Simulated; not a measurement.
Geometry optimisation, DFT r2SCAN-D3(BJ), scalar-relativistic, plane waves, PAW.

Input file:

```yaml
accuracy: low
crystal:
  lattice:
    - [6.71657, 0.0, 0.0]
    - [0.0, 6.71657, 0.0]
    - [0.0, 0.0, 6.71657]
  atoms:
    - { symbol: O, position: [0.4295548, 0.8008579, 0.8406333] }
    - { symbol: H, position: [0.3498998, 0.9203165, 0.8272206] }
    - { symbol: H, position: [0.5327097, 0.8163489, 0.7410629] }
    - { symbol: O, position: [0.209397, 0.5638874, 0.0537683] }
    - { symbol: H, position: [0.101358, 0.468493, 0.0585291] }
    - { symbol: H, position: [0.3260302, 0.4832242, 0.0275894] }
    - { symbol: O, position: [0.4006259, 0.2299735, 0.3376544] }
    - { symbol: H, position: [0.3915632, 0.1438612, 0.4529701] }
    - { symbol: H, position: [0.5326185, 0.2045657, 0.2854284] }
    - { symbol: O, position: [0.9378227, 0.3997, 0.3329317] }
    - { symbol: H, position: [1.0535153, 0.4835659, 0.3523454] }
    - { symbol: H, position: [0.9869008, 0.2663371, 0.3574436] }
    - { symbol: O, position: [0.9687479, 0.039726, 0.798058] }
    - { symbol: H, position: [0.9796995, 0.1513402, 0.7074076] }
    - { symbol: H, position: [0.9611898, -0.0751434, 0.7112071] }
    - { symbol: O, position: [0.3699699, 0.2445495, 0.8555026] }
    - { symbol: H, position: [0.4955124, 0.1828815, 0.8204124] }
    - { symbol: H, position: [0.2953418, 0.2444139, 0.7321098] }
    - { symbol: O, position: [0.9296176, 0.528316, 0.7529696] }
    - { symbol: H, position: [0.9501741, 0.6344786, 0.6575646] }
    - { symbol: H, position: [1.0240416, 0.426859, 0.7131482] }
    - { symbol: O, position: [0.6565035, 0.5042215, 0.0792915] }
    - { symbol: H, position: [0.7110807, 0.6232164, 0.1397624] }
    - { symbol: H, position: [0.5788377, 0.5539123, -0.0315869] }
    - { symbol: O, position: [-0.0233246, 0.8567709, 0.4009865] }
    - { symbol: C, position: [0.0985192, 0.911782, 0.2507989] }
    - { symbol: O, position: [0.06385, 1.0429369, 0.1317149] }
    - { symbol: H, position: [-0.1404535, 0.9433314, 0.3916622] }
    - { symbol: H, position: [0.2331144, 0.819515, 0.2535761] }
basis:
  ecutwfc: 500.0
kpoints:
  mp_grid: { grid: [1, 1, 1] }
hamiltonian:
  xc: r2scan
  dispersion: d3bj
scf:
  occupations: { method: fermi_dirac, width: 0.02 }
  lower_state_search: "off"
relax:
  f_tol: 0.3
  max_steps: 15
  adjacent_minimum: "off"
```

Command:

```bash
$ dft run input.yaml --threads 1 --pin off --max-ram 3072MiB --backend cpu --events-out ev --progress --plain --runs-dir out
```

Question: Where does it end, and by what steps?

Answer: The run ended unconverged. Limits of this set-up: coarse k mesh, low accuracy level. After 14 steps the energy has fallen by 4.397 eV; H21 moved furthest, 1.27 Å.

```
step  energy less start (eV)  largest force component (eV/Å)  accepted
   0                  0.0000                           2.220       yes
   1                 -0.8048                           2.731       yes
   2                 -1.4377                           2.096       yes
   3                 -2.0778                           1.743       yes
   4                 -2.5226                           1.287       yes
   5                 -2.8466                           1.030       yes
   6                 -3.1336                           1.542       yes
   7                 -3.4326                           1.022       yes
   8                 -3.6098                           1.739       yes
   9                 -3.7963                           1.256       yes
  10                 -3.9635                           0.835       yes
  11                 -4.0657                           0.651       yes
  12                 -4.1786                           0.627       yes
  13                 -4.2895                           0.567       yes
  14                 -4.3966                           0.405       yes
```

```xyz
29
Lattice="6.7166 0.0000 0.0000 0.0000 6.7166 0.0000 0.0000 0.0000 6.7166" Properties=species:S:1:pos:R:3
O 3.652 5.492 6.044
H 3.126 6.314 5.977
H 4.457 5.721 5.547
O 0.905 3.361 0.396
H 0.222 3.527 -0.275
H 1.409 2.625 0.001
O 2.904 1.534 2.960
H 3.569 0.854 2.816
H 3.066 2.188 2.255
O 6.054 2.392 2.324
H 6.752 2.857 1.797
H 6.127 1.499 1.930
O 5.890 0.344 4.431
H 6.012 1.253 4.106
H 6.455 0.285 5.229
O 2.479 1.427 5.720
H 3.180 1.921 6.191
H 2.615 1.605 4.771
O 6.234 3.939 4.822
H 5.685 3.528 4.136
H 7.090 4.048 4.378
O 3.861 3.044 0.772
H 4.725 2.984 1.223
H 3.778 3.939 0.392
O 0.671 5.576 2.764
C 0.824 6.046 1.536
O 0.049 6.813 0.985
H -0.041 6.075 3.258
H 1.715 5.627 1.044
```

Run time: 3.8 min on 1 thread of Arm Neoverse V1, with other jobs on the host, peak memory 0.57 GiB.
